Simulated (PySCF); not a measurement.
Species: C₃H₉FGe.
Structure used (GFN2-xTB), in Å, numbered top down from 1:
```
atom  x, y, z in Å
C1    -1.568    0.527   -0.470
C2    -0.935   -0.495    0.463
C3     0.434   -0.041    0.961
Ge4    1.824    0.047   -0.452
F5     1.793   -1.532   -1.218
H6    -0.945    0.664   -1.354
H7    -2.551    0.193   -0.794
H8    -1.675    1.488    0.029
H9    -0.829   -1.447   -0.063
H10   -1.589   -0.659    1.323
H11    0.803   -0.747    1.710
H12    0.352    0.931    1.448
H13    1.637    0.950   -1.646
H14    3.248    0.121    0.039
```

The closed-shell ground state was solved at several levels (PySCF, density fitting, gas phase). Relativistic effects, spin–orbit coupling among them, are left out although an element past zinc is present.

| level | basis functions | total energy (Eh) | HOMO (eV) | LUMO (eV) | gap (eV) | dipole (D) |
| --- | --- | --- | --- | --- | --- | --- |
| PBE0/pcSseg-1 | 154 | -2295.8658 | -8.55 | 0.25 | 8.80 | 2.69 |
| B3LYP/pcJ-1 (pcSseg-1 on Ge) | 239 | -2296.4676 | -8.33 | 0.02 | 8.35 | 2.68 |

What might CAM-B3LYP/def2-SVPD (193 basis functions) give for the same quantities?

Total energy -2296.2277 Eh, HOMO -9.92 eV, LUMO 0.83 eV, gap 10.75 eV, dipole 2.84 D.

Over all these levels, which gives the widest orbital gap and which the narrowest?

CAM-B3LYP/def2-SVPD (range-separated hybrid) has the widest, 10.75 eV, and B3LYP/pcJ-1 (pcSseg-1 on Ge) (global hybrid, 20 % exact exchange) the narrowest, 8.35 eV. Functional and basis both differ between the two, so the spread mixes both effects.

How far do the dipole and the HOMO energy spread over the levels?

The dipole runs from 2.68 to 2.84 D (mean 2.74 D) and the HOMO from -9.92 to -8.33 eV.

One conformer stands for the species.

Time and hardware: 3 timed runs behind this (inputs of 14 atoms) took 33 to 93 s of wall time each, on one thread of Arm Neoverse N1. Of these: PBE0/pcSseg-1 NMR shielding, 33 s; TDDFT CAM-B3LYP/def2-SVPD, 66 s. Each time covers all that its run computed. The hosts were shared with other jobs, which can slow a run.
